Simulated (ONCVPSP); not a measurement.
# Pseudopotential generation for Hg (Z = 80): ONCV, PBE, scalar-relativistic.

Input for ONCVPSP 4.0.1:

```
# ATOM AND REFERENCE CONFIGURATION
# atsym  z   nc   nv     iexc    psfile
  Hg 80.00   12    1        4      upf
#
#   n    l    f
    1    0    2.00
    2    0    2.00
    2    1    6.00
    3    0    2.00
    3    1    6.00
    3    2   10.00
    4    0    2.00
    4    1    6.00
    4    2   10.00
    4    3   14.00
    5    0    2.00
    5    1    6.00
    5    2    9.00
#
# PSEUDOPOTENTIAL AND OPTIMIZATION
# lmax
    2
#
#   l,   rc,      ep,       ncon, nbas, qcut
    0    1.30    0.10    4    7    4.50
    1    1.35    0.09    4    8    6.00
    2    1.45    0.00    5    9    7.10
#
# LOCAL POTENTIAL
# lloc, lpopt,  rc(5),   dvloc0
    4    5    1.15    3.00
#
# VANDERBILT-KLEINMAN-BYLANDER PROJECTORs
# l, nproj, debl
    0    2    2.50
    1    2    2.00
    2    2    0.50
#
# MODEL CORE CHARGE
# icmod, fcfact, rcfact
    0    0.00    0.00
#
# LOG DERIVATIVE ANALYSIS
# epsh1, epsh2, depsh
   -3.00    5.00    0.02
#
# OUTPUT GRID
# rlmax, drl
    6.00    0.01
#
# TEST CONFIGURATIONS
# ncnf
    4
# nvcnf
#   n    l    f
    2
    5    2   10.00
    6    0    2.00
#
    2
    5    2   10.00
    6    0    1.00
#
    1
    5    2   10.00
#
    3
    5    2    9.00
    6    0    2.00
    6    1    1.00
#
```

Command:

```bash
oncvpsp.x < Hg.dat > Hg.out
```

Output (shortened: citation, most of the input echo, consistency checks and plot data are left out):

```
ONCVPSP  (Optimized Norm-Conservinng Vanderbilt PSeudopotential)
scalar-relativistic version 4.0.1

#   n    l    f        energy (Ha)
    1    0    2.00    -3.0583843E+03
    2    0    2.00    -5.4307789E+02
    2    1    6.00    -4.6839159E+02
    3    0    2.00    -1.2984096E+02
    3    1    6.00    -1.0826762E+02
    3    2   10.00    -8.5597849E+01
    4    0    2.00    -2.9537175E+01
    4    1    6.00    -2.2465850E+01
    4    2   10.00    -1.4083090E+01
    4    3   14.00    -4.7900811E+00
    5    0    2.00    -5.6016081E+00
    5    1    6.00    -3.6951293E+00
    5    2    9.00    -1.5610464E+00

Reference configufation results
  iterations    20
  all-electron total energy (Ha)   -1.96203158D+04

Begin loop to  construct optimized pseudo wave functions
and semi-local pseudopoentials for all angular momenta

   Wellstate for l =  0  n =  8
     eigenvalue =   0.1000
     asymptotic potential =   0.6000
     half-point radius =  5.5340

   Wellstate for l =  0  n =  8
     eigenvalue =   2.6000
     asymptotic potential =   3.1000
     half-point radius =  2.4273

Calculating optimized projector #   1

 for l=   0

    Fraction of norm inside rc  0.017238
    Optimizing pswf for qcut=   4.51 a_B^-1,  ecut=  10.17 Ha

optimize: ERROR ps0norm > uunorm, code will stop
```

The run stopped because the continuity conditions at rc already need more norm inside rc than the all-electron wave has, so norm conservation cannot be met.

The run took about 0.3 s on one core of a shared server CPU.
